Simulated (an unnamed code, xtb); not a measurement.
**Two isomers of C3H9FSeSi**

We compare a, `C[C@H]([SeH])C[SiH2]F`, a singlet, with b, `CC[Si@H](F)[Se]C`, a singlet. Both are isolated molecules in the gas phase, relaxed with B3LYP-D3(BJ)/def2-SVP; each stands in its lowest conformer found.

Quicker runs give these differences E(b) − E(a): GFN2-xTB −12.4 kcal/mol; HF/STO-3G −31.3 kcal/mol (at GFN2-xTB geometries); r2SCAN-D4/def2-SVP −23.9 kcal/mol (at GFN2-xTB geometries).

Question: Estimate E(b) − E(a) at the level CCSD(T)/def2-SVP + ΔMP2/def2-TZVPP.

Answer: Calculated at CCSD(T)/def2-SVP + ΔMP2/def2-TZVPP: E(b) − E(a) = −23.4 kcal/mol, so structure b lies lower.

Level by level:

```tsv
level	geometry	E(b) − E(a) (kcal/mol)	departure from the last row (kcal/mol)	job, with rough time for the two
GFN2-xTB	GFN2-xTB	−12.4	+11.1	optimisation
HF/STO-3G	GFN2-xTB	−31.3	−7.9	single point, 0.46 s
r2SCAN-D4/def2-SVP	GFN2-xTB	−23.9	−0.4	single point, 4.1 s
B3LYP-D3(BJ)/def2-SVP	B3LYP-D3(BJ)/def2-SVP	−22.2	+1.3	optimisation, 64 s
HF/def2-SVP	B3LYP-D3(BJ)/def2-SVP	−23.8	−0.4	part of the CCSD(T) run
MP2/def2-SVP	B3LYP-D3(BJ)/def2-SVP	−20.6	+2.8	part of the CCSD(T) run
CCSD(T)/def2-SVP	B3LYP-D3(BJ)/def2-SVP	−19.9	+3.6	single point
CCSD(T)/def2-SVP + ΔMP2/def2-TZVPP	B3LYP-D3(BJ)/def2-SVP	−23.4		single point, 79 s
```

As drawn, b has 1 Se–Si, 2 C–H in place of 1 C–C, 1 Se–H, 1 Si–H.

None of the levels shown reverses the order. The largest departure from CCSD(T)/def2-SVP + ΔMP2/def2-TZVPP is that of GFN2-xTB, 11.1 kcal/mol. The last row adds to CCSD(T) the change of the MP2 difference between the two basis sets, here −3.6 kcal/mol, a large step that makes the value less sure.

With thermal terms from frequencies at re-optimised GFN2-xTB minima (ideal gas, soft modes damped towards free rotors, one conformer each, 298.15 K, 1 atm): on the last row, ΔE + ΔZPE = −20.2, ΔH = −19.8, ΔG = −20.9 kcal/mol.

The correlated steps freeze 18 core orbitals; the filled d shell of Se is correlated, in a basis made for valence electrons. Programs: unnamed code, xtb 6.7.1; the last row on 4 threads of Arm Neoverse V2 on a shared host.

Wall-clock times with 15 atoms in the input: unnamed code (10 runs), 0.22 to 32 s each. They ran on 4 threads of Arm Neoverse V2. The machines were shared with other jobs. The unnamed code was a development build.
